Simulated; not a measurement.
`BN(C)CN` at its PBE0-D4/def2-TZVP geometry, where that method's forces vanish. The species carries charge 0 and has multiplicity 1.

```
atom    x (Å)    y (Å)    z (Å)
  B1  -1.1156  -0.5366   0.9518
  N2  -0.3206  -0.1913  -0.1268
  C3  -0.6721  -0.5151  -1.4922
  C4   0.9579   0.5310  -0.0641
  N5   1.4346   0.9166   1.2203
  H6  -2.1350  -1.1277   0.7386
  H7  -0.7915  -0.2512   2.0669
  H8  -0.7644   0.3936  -2.0985
  H9  -1.6203  -1.0483  -1.5143
 H10   0.0970  -1.1442  -1.9556
 H11   0.8599   1.4291  -0.6868
 H12   1.7162  -0.0988  -0.5459
 H13   0.7800   1.5300   1.6879
 H14   1.5739   0.1129   1.8187
```

(1) For each bond, give half the difference of the two atoms' forces along it (eV/Å; positive pushes the atoms apart) under PBE-D4, r2SCAN-D4, B3LYP-D4, ωB97M-V in def2-TZVPP. (An estimate is asked.)

Answers

(1) Computed: 
```
  bond  length (Å)  PBE-D4  r2SCAN-D4  B3LYP-D4  ωB97M-V
 B1–N2       1.384    0.11       0.02      0.01     0.00
 B1–H6       1.198   -0.01      -0.08     -0.12    -0.11
 B1–H7       1.196   -0.02      -0.08     -0.13    -0.11
 N2–C3       1.447    0.05       0.16      0.22     0.25
 N2–C4       1.470    0.15       0.19      0.17     0.08
 C3–H8       1.096    0.09      -0.05     -0.07    -0.10
 C3–H9       1.088    0.07      -0.07     -0.11    -0.09
C3–H10       1.096    0.09      -0.05     -0.07    -0.10
 C4–N5       1.423    0.00       0.08      0.20     0.27
C4–H11       1.097    0.10      -0.06     -0.14    -0.16
C4–H12       1.097    0.10      -0.06     -0.14    -0.16
N5–H13       1.012    0.24       0.00     -0.05    -0.08
N5–H14       1.012    0.24       0.00     -0.05    -0.08
```

B3LYP here is the variant with VWN-RPA as its local correlation; programs differ in this.

Wall-clock times of runs on this molecule (14 atoms): PBE-D4/def2-TZVPP single point, 1.2 s; PBE0-D4/def2-TZVPP single point, 1.2 s; r2SCAN-D4/def2-TZVPP single point, 1.8 s; B3LYP-D4/def2-TZVPP single point, 1.9 s; wB97M-V/def2-TZVPP single point, 4 s; PBE0-D4/def2-TZVP relaxation, 10 s. They ran on 4 threads of AMD EPYC 9R45. The hosts were shared, so the times are rough. The program was a development build.
